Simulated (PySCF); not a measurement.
## Working out the ionisation energy of Lr²⁺

Lr²⁺ [Rn] 5f14 7s1 (2S) → Lr³⁺ [Rn] 5f14 (1S). Computed with PySCF 2.14 in cc-pVDZ-X2C (9s8p6d4f1g, 100 functions), with the spin-free X2C one-electron Hamiltonian (Gaussian nucleus). Frozen: [Xe] 4f14 5d10. Energies in hartree (1 hartree = 27.21139 eV):

```tsv
part	Lr²⁺ (lower)	Lr³⁺ (upper)
UHF	-37521.518521	-37520.764851
CCSD correlation	-0.845019	-0.815860
(T)	-0.016480	-0.014429
```

What does Hartree-Fock give?

(-37520.764851) − (-37521.518521) = 0.753670 hartree = 20.508 eV.

What do CCSD and CCSD(T) give?

The CCSD correlation energies differ by 0.029159 hartree = 0.793 eV and the triples by 0.002051 hartree = 0.056 eV, so CCSD gives 21.301 eV and CCSD(T) 21.357 eV.

A first-order spin-orbit estimate adds 0.000 eV to CCSD(T) (valence), giving 21.357 eV against 21.8 ± 0.04 eV (theoretical estimate listed by NIST; NIST Atomic Spectra Database, ionization energies).

A double-zeta basis recovers only part of the correlation energy.

What remains against the reference includes basis incompleteness, the frozen core and higher excitations.
